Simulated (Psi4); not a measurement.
Input for Psi4:
```
memory 2 GB

molecule mol {
0 1
  Si   -2.798828    0.377472   -0.595349
  O    -1.209745    0.610420   -0.281238
  Ge    0.356662   -0.008608    0.073523
  Cl    0.884353   -1.390044   -1.427737
  Cl    1.599150    1.679357    0.064620
  Cl    0.281212   -0.930445    1.966033
  H    -3.385438   -0.334114    0.540175
  H    -2.902707   -0.411940   -1.822420
  H    -3.263657    1.752776   -0.735251
}

set basis def2-sv(p)
set reference rks

energy('cam-b3lyp')
print_variables()
```

Q: Estimate the nuclear repulsion energy that Psi4 with CAM-B3LYP/def2-SV(P) returns for this input.

A: 938.4594 Eh

Q: What total energy does CAM-B3LYP/def2-SV(P) give?

A: -104045.2544 eV

Q: Roughly what does it cost on one core?

A: roughly 25 core-seconds.
